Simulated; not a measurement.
The numbers below are computed, except where a source is named.
Correlation energies from several functionals, in hartree. Species: Sr [Kr] 5s2; Th4+ [Rn]; S4+ [Ne] 3s2; Cu+ [Ar] 3d10; Tc+ [Kr] 4d5 5s1. Level of theory: non-relativistic Kohn-Sham, r2SCAN, spin-polarised, spherical densities, point nucleus; meta-GGA in the generalised Kohn-Sham scheme (a radial shooting solver on a logarithmic mesh with Libxc functionals). Every spin shell is full or empty, so the densities are truly spherical. Functionals are evaluated on that one density, not self-consistently.

functional       Sr     Th4+       S4+      Cu+      Tc+
PW92        -3.4405  -9.2446   -1.0300  -2.5158  -3.8814
PZ          -3.4389  -9.2562   -1.0281  -2.5112  -3.8731
Wigner      -1.9968  -4.6800  -0.63344  -1.4926  -2.0915
PBE         -1.8498  -5.4561  -0.44894  -1.3290  -2.1193
P86         -2.1127  -6.1325  -0.51995  -1.5046  -2.4022
PW91        -2.0066  -5.8555  -0.50197  -1.4428  -2.2970
AM05        -3.1804  -8.7294  -0.92846  -2.3165  -3.6070
SCAN        -1.8536  -5.4735  -0.45459  -1.3414  -2.1174
r2SCAN      -1.8688  -5.4946  -0.45874  -1.3478  -2.1337

Run times: 5 timed runs behind this needed 0.1 to 0.25 s of wall time each (median 0.18 s), on one thread (processor not recorded).
